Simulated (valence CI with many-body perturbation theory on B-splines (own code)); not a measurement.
**Which ion has this spectrum?**

A relativistic CI+MBPT calculation for an atom or ion with 50 electrons gives these levels (cm⁻¹):

| J | Parity | E | g |
| --- | --- | --- | --- |
| 4 | even | 0.0 | 0.77 |
| 2 | even | 51088 | 0.85 |
| 0 | even | 160668 |  |
| 5 | even | 164846 | 0.94 |
| 4 | even | 194870 | 0.95 |
| 1 | even | 206698 | 0.26 |
| 6 | even | 210182 | 0.96 |
| 7 | even | 218561 | 0.98 |
| 3 | even | 220857 | 0.95 |
| 8 | even | 224049 | 0.99 |
| 2 | even | 224372 | 0.77 |
| 3 | even | 231006 | 1.06 |
| 2 | even | 242710 | 1.30 |
| 5 | even | 262507 | 1.05 |

The energies are calculated, and their last digits are not significant.

Problem. Which is it?
A. Lr53+
B. Cf48+
C. Md51+
D. Rf54+

Solution. C. Md51+, ground level (4f5/2^4) J=4.

Cost: the run behind this took 4.2 min on one thread of Arm Neoverse V1. The host was shared with other jobs.
